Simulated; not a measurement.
Reactions of CH7GaSi, SMILES `C[SiH2][GaH2]`.

Gas-phase electronic energies from the program, PBE0-D4/def2-TZVP geometries. CBS: MP2 limit from def2 TZ/QZ plus the TZ coupled-cluster correction, frozen cores. This one scheme is used for every species. Functionals use def2-TZVPP. Elements past krypton have def2 core potentials. For Br, Ga, I outer-core shells are correlated without core-valence functions, which leaves a few kJ/mol of doubt a bond. Scalar relativity is left out up to krypton. One conformer a species, not always the lowest.

```csv
reaction,ωB97M-V (eV),CCSD(T)/CBS(def2) (eV)
`C[SiH2][GaH2]` + `C#N` → `N#C[SiH2][GaH2]` + CH₄,-0.55,-0.55
`C[SiH2][GaH2]` + `CNC` → `C[SiH2]N(C)C` + `[GaH3]`,-0.40,-0.34
`C[SiH2][GaH2]` + `CN[SiH3]` → `C[SiH2]N(C)[SiH3]` + `[GaH3]`,-0.50,-0.46
`C[SiH2][GaH2]` + `CBC` → `CBC[SiH2]C` + `[GaH3]`,-0.06,0.00
`C[SiH2][GaH2]` + `[SiH3]S` → `C[SiH2]S[SiH3]` + `[GaH3]`,-0.60,-0.56
`C[SiH2][GaH2]` + `B1B[SiH2]1` → `[GaH2][B]1B[SiH2]1` + `C[SiH3]`,-0.27,-0.33
`C[SiH2][GaH2]` + `BS` → `BS[SiH2]C` + `[GaH3]`,-0.45,-0.41
`C[SiH2][GaH2]` + HI → `[GaH2][I]` + `C[SiH3]`,-1.37,-1.38
`C[SiH2][GaH2]` + `C=C(O)Br` → `C=C(Br)OC` + `[SiH3][GaH2]`,0.80,0.80
`C[SiH2][GaH2]` + `NB(O)F` → `C[SiH2]OB(N)F` + `[GaH3]`,-1.00,-0.94
```

Largest T1 diagnostic: 0.015, for `[GaH2][B]1B[SiH2]1`.

Wall-clock times of runs on species here: PBE0-D4/def2-TZVP vibrational analysis (22 runs), 1.7 s to 3.6 min each. They ran on 2 to 4 threads of various AMD EPYC, Arm Neoverse and Intel Xeon processors (where recorded), plus one NVIDIA H100 GPU for 2 of the runs. Some shared hosts and GPUs; development build.
